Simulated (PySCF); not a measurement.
Screening by computed properties: pick the candidate that meets the target.

Species are written as SMILES; each is one conformer at its optimised geometry, gas phase, non-relativistic unless stated; the electronic structure was computed with PySCF and density fitting.

Dipoles, sizes and rotational constants follow the conformer. The torsions of the flexible species, by atom-mapped SMILES:
- `[CH3:1][CH2:2][P:3](=[O:4])([CH2:5][CH3:6])[CH2:7][CH3:8]`: C1–C2–P3–O4 -54°, C2–P3–C5–C6 179°, C2–P3–C7–C8 57°
- `[CH2:1]=[C:2]([O:3][CH3:4])[C+:5]([CH3:6])[CH2:7][CH3:8]`: C1–C2–O3–C4 0°, C1–C2–C5–C6 -3°, C2–C5–C7–C8 180°

The conformers of `CCCPCCOC`, `FC(F)(F)[C@H]1COCCO1` and `CC1=CCCCO1` aren't listed.

Task: Wanted: lowest triplet excitation (Tamm–Dancoff) above 5.6 eV (TDA CAM-B3LYP/def2-SVPD) and static isotropic polarisability above 95 au (CAM-B3LYP/def2-SVPD), at PBE0-D3(BJ)/def2-SVP geometries. Which candidate meets both?
A. `CCCPCCOC`
B. `CCP(=O)(CC)CC`
C. `C=C(OC)[C+](C)CC`
D. `FC([C@@H]1OCCOC1)(F)F`
E. `[H][Si]([H])(NC)NC`

Result: B. Computed values:
```csv
species,lowest triplet excitation (Tamm–Dancoff),static isotropic polarisability
C=C(OC)[C+](C)CC,1.75 eV,90.9 au
CCCPCCOC,5.38 eV,105.2 au
[H][Si]([H])(NC)NC,5.86 eV,69.7 au
CCP(=O)(CC)CC,6.97 eV,99.1 au
FC([C@@H]1OCCOC1)(F)F,7.11 eV,67.9 au
```

Task: Wanted: HOMO–LUMO gap below 9.4 eV (CAM-B3LYP/def2-SVPD) and vertical ionisation energy below 9.6 eV (ΔSCF CAM-B3LYP/def2-SVPD), at PBE0-D3(BJ)/def2-SVP geometries. Which candidate meets both?
A. `C(OC)CPCCC`
B. `C=C(OC)[C+](C)CC`
C. `FC(F)(F)[C@H]1COCCO1`
D. `CCP(=O)(CC)CC`

Result: A. Computed values:
```csv
species,HOMO–LUMO gap,vertical ionisation energy
C=C(OC)[C+](C)CC,6.22 eV,14.03 eV
C(OC)CPCCC,9.08 eV,8.58 eV
CCP(=O)(CC)CC,9.63 eV,9.29 eV
FC(F)(F)[C@H]1COCCO1,10.27 eV,9.85 eV
```

Task: Wanted: HOMO energy between -8.8 eV and -8.3 eV (CAM-B3LYP/def2-SVPD) and lowest singlet excitation above 6 eV (TDDFT CAM-B3LYP/def2-SVPD), at PBE0-D3(BJ)/def2-SVP geometries. Which candidate meets both?
A. `CC1=CCCCO1`
B. `CCP(=O)(CC)CC`
C. `FC(F)(F)[C@H]1COCCO1`
D. `CCCPCCOC`
E. `C=C(OC)[C+](C)CC`
F. `N(C)[SiH2]NC`

Result: B. Computed values:
```
             species  HOMO energy  lowest singlet excitation
    C=C(OC)[C+](C)CC    -13.37 eV                    3.55 eV
FC(F)(F)[C@H]1COCCO1     -9.03 eV                    7.35 eV
       CCP(=O)(CC)CC     -8.66 eV                    7.15 eV
        N(C)[SiH2]NC     -7.98 eV                    6.09 eV
            CCCPCCOC     -7.84 eV                    6.27 eV
          CC1=CCCCO1     -7.43 eV                    5.89 eV
```

Time and hardware: 6 timed runs behind this (TDDFT CAM-B3LYP/def2-SVPD; inputs of 15 to 23 atoms) took 53 s to 5 min of wall time each (median 3.2 min), on one thread of Arm Neoverse N1 or Arm Neoverse V2 (where recorded). Some hosts were shared with other jobs, which can slow a run.
